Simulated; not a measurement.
All-electron atom: Cf IV in [Hg] 5f9 6p5 7p1 (not the ground configuration). All-electron calculation, Dirac Kohn-Sham, HCTH/407, spin-unpolarised, spherical densities, finite nucleus; open shells fill j = l - 1/2 first; Fermi nuclear charge, rms radius 5.84 fm (estimated from 0.836 A^(1/3) + 0.57 fm). Program: a radial shooting solver on a logarithmic mesh with Libxc functionals.

Spin-orbit splittings of the eigenvalues, e(l+1/2) - e(l-1/2), with zeta = 2 splitting/(2l+1) and mean radii in bohr:

shell,occ.,splitting (eV),zeta (eV),<r> j=l-1/2,<r> j=l+1/2
2p,6,5264,3510,0.04100,0.05208
3p,6,1234,822.4,0.1249,0.1448
3d,10,241.1,96.44,0.1243,0.1300
4p,6,332.3,221.5,0.2856,0.3238
4d,10,59.77,23.91,0.3179,0.3289
4f,14,16.41,4.689,0.3125,0.3178
5p,6,84.69,56.46,0.6080,0.6884
5d,10,12.65,5.058,0.7553,0.7828
5f,9,1.801,0.5146,1.087,1.115
6p,5,14.51,9.674,1.408,1.630
6d,0,1.248,0.4993,2.194,2.287
6f,0,0.06876,0.01965,4.546,4.585
7p,1,2.384,1.589,3.402,3.823

The run behind this took 0.22 s of wall time on one thread of Arm Neoverse V2. The host was shared, so the time is rough.
